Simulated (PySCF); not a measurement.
This PySCF input asks for the NMR shieldings of `C[C@]([SiH3])([GeH3])CCN`, C₄H₁₅GeNSi; the geometry comes from GFN2-xTB.

```python
import basis_set_exchange as bse
import numpy as np
from pyscf import gto, dft
from pyscf.prop import nmr

atoms = """
C    -1.363827   -0.310318   -1.656013
C    -0.525870    0.031702   -0.426577
Si   -0.625179   -1.396979    0.842891
Ge   -1.331500    1.650032    0.403017
C     0.899462    0.316927   -0.883937
C     1.851973    0.422516    0.295840
N     1.846560   -0.855717    0.984165
H    -0.982587   -1.205293   -2.148605
H    -1.343769    0.507019   -2.381306
H    -2.401330   -0.494201   -1.380872
H    -0.383754   -1.020750    2.233394
H    -2.073462   -1.723905    0.825942
H     0.019089   -2.608409    0.338218
H    -1.128770    2.866543   -0.468651
H    -0.793299    2.027549    1.754842
H    -2.812186    1.513180    0.587170
H     1.238477   -0.498216   -1.533047
H     0.939372    1.241820   -1.470837
H     1.486157    1.185793    0.988858
H     2.855822    0.721895   -0.042987
H     2.281062   -0.796326    1.897686
H     2.337146   -1.555476    0.438390
"""
names = dict.fromkeys(["C", "Si", "Ge", "N", "H"], "pcSseg-1")
basis = {el: gto.basis.parse(bse.get_basis(n, elements=[el], fmt="nwchem")) for el, n in names.items()}
mol = gto.M(atom=atoms, basis=basis, charge=0, verbose=0)
mf = dft.RKS(mol, xc="PBE0")
mf.grids.level = 2
mf.grids.alignment = dft.numint.BLKSIZE   # the property module wants whole blocks of grid points
mf.conv_tol = 1e-9
mf.kernel()

calc = nmr.RKS(mf)   # GIAO
C = mf.mo_coeff
Co = C[:, mf.mo_occ > 0]
resp = mf.gen_response(singlet=True, hermi=2)
def vind(x):   # induced exchange potential for any number of trial vectors
    d = np.einsum("pi,xij,qj->xpq", C, 2 * x.reshape(-1, C.shape[1], Co.shape[1]), Co, optimize=True)
    return np.einsum("xpq,pi,qj->xij", resp(d - d.transpose(0, 2, 1)), C, Co, optimize=True).ravel()
mo1, _ = nmr.rhf.solve_mo1(calc, with_cphf=vind)
sigma = calc.kernel(mo1)
for i, s in enumerate(sigma):   # ppm
    w = np.linalg.eigvalsh((s + s.T) / 2)
    print("%2d %-2s iso %8.1f  s11 %8.1f  s22 %8.1f  s33 %8.1f" % (i, mol.atom_pure_symbol(i), w.mean(), *w))
```

Q: What are the results?

A: 
```
 0 C  iso    160.1  s11    141.2  s22    152.7  s33    186.5
 1 C  iso    173.8  s11    153.1  s22    179.8  s33    188.5
 2 Si iso    428.8  s11    370.2  s22    402.6  s33    513.6
 3 Ge iso   1533.0  s11   1397.9  s22   1477.4  s33   1723.8
 4 C  iso    140.5  s11    129.6  s22    133.8  s33    158.0
 5 C  iso    141.5  s11    123.4  s22    145.1  s33    155.9
 6 N  iso    203.4  s11    190.6  s22    194.5  s33    225.2
 7 H  iso     30.5  s11     25.6  s22     27.8  s33     38.0
 8 H  iso     30.2  s11     25.5  s22     27.9  s33     37.1
 9 H  iso     30.1  s11     25.4  s22     27.9  s33     37.0
10 H  iso     27.2  s11     23.5  s22     26.1  s33     32.1
11 H  iso     27.8  s11     23.9  s22     26.1  s33     33.3
12 H  iso     27.6  s11     23.1  s22     26.8  s33     32.7
13 H  iso     28.3  s11     21.9  s22     23.3  s33     39.8
14 H  iso     27.8  s11     20.7  s22     23.8  s33     39.1
15 H  iso     28.1  s11     21.4  s22     23.2  s33     39.8
16 H  iso     30.4  s11     26.0  s22     29.0  s33     36.1
17 H  iso     29.7  s11     25.4  s22     28.6  s33     35.1
18 H  iso     29.0  s11     24.3  s22     30.0  s33     32.6
19 H  iso     28.4  s11     22.1  s22     27.3  s33     35.7
20 H  iso     30.7  s11     24.0  s22     27.9  s33     40.1
21 H  iso     31.4  s11     25.6  s22     29.0  s33     39.8
```

These numbers come from an equivalent density-fitted implementation of the same equations, which agrees with the script to about 0.01 ppm for H and up to a few tenths of a ppm for heavy atoms, so last digits may differ.

Relativistic effects, spin–orbit coupling among them, are left out; they matter for Ge and for the light atoms bonded to it.

Size and cost of the density-fitted run: 225 basis functions, 94 s wall time on 1 thread of an Arm Neoverse N1, shared host; peak memory 1.1 GiB.
